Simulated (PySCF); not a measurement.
Compound: C6H11NSi2.
SMILES with atom numbers: `[SiH3:1][NH:2][SiH2:3][c:4]1[cH:5][cH:6][cH:7][cH:8][cH:9]1` (hydrogens: H10, H11, H12 on Si1; H13 on N2; H14, H15 on Si3; H16 on C5; H17 on C6; H18 on C7; H19 on C8; H20 on C9)

Cartesian coordinates in Å at the PBE0-D3(BJ)/def2-SVP level; atoms count from 1:
```
atom  x, y, z in Å
Si1    3.507   -1.345   -0.306
N2     2.111   -0.421   -0.785
Si3    1.296    0.863    0.064
C4    -0.557    0.573    0.017
C5    -1.466    1.640    0.066
C6    -2.841    1.410    0.054
C7    -3.328    0.105   -0.013
C8    -2.439   -0.967   -0.069
C9    -1.065   -0.733   -0.053
H10    3.585   -1.322    1.184
H11    3.368   -2.755   -0.788
H12    4.799   -0.817   -0.852
H13    1.805   -0.559   -1.746
H14    1.839    0.845    1.457
H15    1.555    2.220   -0.517
H16   -1.096    2.669    0.107
H17   -3.536    2.253    0.092
H18   -4.406   -0.076   -0.026
H19   -2.818   -1.991   -0.126
H20   -0.370   -1.576   -0.105
```

Computed at PBE0/pcSseg-1 (PySCF, non-relativistic), with Q(14N) = 0.02044 b: N2, 14N (I = 1): χzz = -3.775 MHz, η = 0.363.

Task: Where would the pure quadrupole (NQR) lines of 14N at N2 fall for the rigid, isolated species?

Result: From ν± = (3/4)|χ|(1 ± η/3) and ν0 = |χ|η/2: ν+ 3.174 MHz, ν− 2.488 MHz, ν0 0.686 MHz (nitrogen bridging silicon atoms).

In a crystal, neighbours and librations shift these lines. A larger basis could move these couplings by a tenth or more.

These values come from a run that also computed NMR shieldings. Hardware: Arm Neoverse V1, one thread, shared host. Cost: 55 s of wall time, 1.0 GiB resident at most.

One conformer stands for the species.
